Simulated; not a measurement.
Valence configurations of At3+. All-electron calculation, scalar-relativistic Kohn-Sham, BLYP, spin-unpolarised, spherical densities, finite nucleus; Fermi nuclear charge, rms radius 5.5391 fm. Program: a radial shooting solver on a logarithmic mesh with Libxc functionals. Energies are relative to [Hg] 6p2; eigenvalues in eV.

| valence | E (eV) | e(4f) | e(5d) | e(6p) | e(6s) |
|---|---|---|---|---|---|
| [Hg] 6p2 | 0.000 | -224.67 | -69.346 | -32.261 | -47.166 |
| [Xe] 4f14 5d10 6s1.5 6p2.5 | 7.483 | -225.57 | -70.149 | -32.656 | -47.688 |
| [Xe] 4f14 5d10 6s1 6p3 | 15.029 | -226.46 | -70.942 | -33.045 | -48.200 |
| [Xe] 4f14 5d9.5 6s2 6p2.5 | 18.972 | -228.29 | -71.973 | -33.136 | -48.448 |
| [Xe] 4f14 5d9.5 6s1.5 6p3 | 26.658 | -229.18 | -72.760 | -33.521 | -48.956 |
| [Xe] 4f14 5d9 6s2 6p3 | 38.819 | -231.92 | -74.583 | -33.993 | -49.707 |
| [Xe] 4f14 5d8.5 6s2 6p3.5 | 59.541 | -235.56 | -77.176 | -34.836 | -50.945 |
| [Xe] 4f13 5d10 6s2 6p3 | 202.56 | -247.13 | -76.939 | -34.285 | -50.195 |
| [Xe] 4f13 5d9.5 6s2 6p3.5 | 224.32 | -250.83 | -79.592 | -35.135 | -51.447 |

NIST lists [Hg] 6p2 as the ground configuration; this level of theory agrees among the configurations tried. The energies are those of spherical spin-averaged densities, not of single terms.

Cost: 9 timed runs behind this took 0.16 to 0.17 s of wall time each (median 0.16 s), on one thread (processor not recorded).
